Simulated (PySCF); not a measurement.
A PySCF script (with the pyscf-properties extension) for the NMR shieldings of `C#CC#CBN1CCCC1`, C$_{8}$H$_{10}$BN, on a GFN2-xTB geometry:

```python
import basis_set_exchange as bse
import numpy as np
from pyscf import gto, dft
from pyscf.prop import nmr

atoms = """
C     4.607122   -1.898525    2.350434
C     3.666113   -1.741249    1.613414
C     2.601924   -1.555493    0.790358
C     1.647321   -1.386811    0.058196
B     0.460196   -1.187031   -0.857094
N    -0.447518   -0.183231   -0.574346
C    -0.368288    0.716051    0.568165
C    -1.401324    1.808338    0.296694
C    -2.469527    1.049322   -0.485085
C    -1.624695    0.132319   -1.367562
H     5.427303   -2.038673    2.987841
H     0.300906   -1.872951   -1.797027
H     0.644810    1.109074    0.679473
H    -0.620424    0.171724    1.487165
H    -1.779876    2.258530    1.212092
H    -0.968213    2.592164   -0.326406
H    -3.120555    1.700757   -1.064518
H    -3.081480    0.456794    0.196747
H    -1.326809    0.658473   -2.284112
H    -2.152134   -0.778906   -1.657155
"""
names = dict.fromkeys(["C", "B", "N", "H"], "pcSseg-1")
basis = {el: gto.basis.parse(bse.get_basis(n, elements=[el], fmt="nwchem")) for el, n in names.items()}
mol = gto.M(atom=atoms, basis=basis, charge=0, verbose=0)
mf = dft.RKS(mol, xc="PBE0")
mf.grids.level = 2
mf.grids.alignment = dft.numint.BLKSIZE   # the property module wants whole blocks of grid points
mf.conv_tol = 1e-9
mf.kernel()

calc = nmr.RKS(mf)   # GIAO
C = mf.mo_coeff
Co = C[:, mf.mo_occ > 0]
resp = mf.gen_response(singlet=True, hermi=2)
def vind(x):   # induced exchange potential for any number of trial vectors
    d = np.einsum("pi,xij,qj->xpq", C, 2 * x.reshape(-1, C.shape[1], Co.shape[1]), Co, optimize=True)
    return np.einsum("xpq,pi,qj->xij", resp(d - d.transpose(0, 2, 1)), C, Co, optimize=True).ravel()
mo1, _ = nmr.rhf.solve_mo1(calc, with_cphf=vind)
sigma = calc.kernel(mo1)
for i, s in enumerate(sigma):   # ppm
    print("%2d %-2s %9.2f" % (i, mol.atom_pure_symbol(i), np.trace(s) / 3))
```

Question: What are the results?

Answer: 
```
 0 C     106.59
 1 C     112.80
 2 C      81.33
 3 C      98.43
 4 B      75.48
 5 N     100.36
 6 C     132.74
 7 C     156.68
 8 C     156.23
 9 C     131.34
10 H      29.85
11 H      27.01
12 H      27.65
13 H      28.11
14 H      29.79
15 H      29.90
16 H      29.85
17 H      29.87
18 H      28.09
19 H      27.87
```

These numbers come from an equivalent density-fitted implementation of the same equations, which agrees with the script to about 0.01 ppm for H and up to a few tenths of a ppm for heavy atoms, so last digits may differ.

Size and cost of the density-fitted run: 220 basis functions, 110 s wall time on 1 thread of an Intel Xeon, shared host; peak memory 1 GiB.
